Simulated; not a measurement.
The numbers below are computed, except where a source is named.
The radium ion Ra24+, configuration [Kr] 4d10 4f14 5s2 5p2 (the NIST ground configuration).

Code: a radial shooting solver on a logarithmic mesh with Libxc functionals. Model: scalar-relativistic Kohn-Sham, PBE, spin-unpolarised, spherical densities, finite nucleus; Fermi nuclear charge, rms radius 5.7211 fm.

Energy parts (hartree):
total: -24732.3856
kinetic: 28593.9507
electron-nucleus: -60767.4600
Hartree: 7854.4703
exchange-correlation: -413.3467

Orbitals (lengths in bohr, moments of r in powers of bohr):
orbital,occ.,eigenvalue (hartree),<r^2>,<r^4>
1s,2,-3848.926,0.0002963,2.475e-07
2s,2,-725.5814,0.004451,0.00003458
2p,6,-615.2404,0.003893,0.00003019
3s,2,-196.2012,0.02848,0.001222
3p,6,-165.1658,0.03004,0.001412
3d,10,-136.3728,0.02492,0.001083
4s,2,-63.95320,0.1319,0.02483
4p,6,-53.71973,0.1516,0.03338
4d,10,-42.78951,0.1646,0.04137
4f,14,-30.99333,0.1636,0.04649
5s,2,-28.23378,0.5116,0.3558
5p,2,-24.67350,0.6033,0.4970

The highest occupied level is 5p at -671.40 eV. For comparison, the ionisation energy in NIST's Atomic Spectra Database is 740 eV (theoretical). In exact Kohn-Sham theory the highest level is minus the ionisation energy, but local and semilocal functionals leave it too shallow, through self-interaction and a potential that decays too fast; potentials with the right tail come closer. The density falls to 0.001 e/bohr^3 at r = 1.56 bohr. Summed over all electrons, <r^2> = 7.859 bohr^2, which gives a Langevin (diamagnetic) susceptibility term of -6.22 x 10^-6 cm^3/mol. The electron density at the nucleus is 4.849e+06 e/bohr^3 (large components only).

Beside tabulated values, note that spin-unpolarised runs miss the spin-polarisation part of the exchange energy of open shells, and scalar-relativistic runs lack spin-orbit coupling.

The run behind this took 0.17 s of wall time on one thread (processor not recorded).
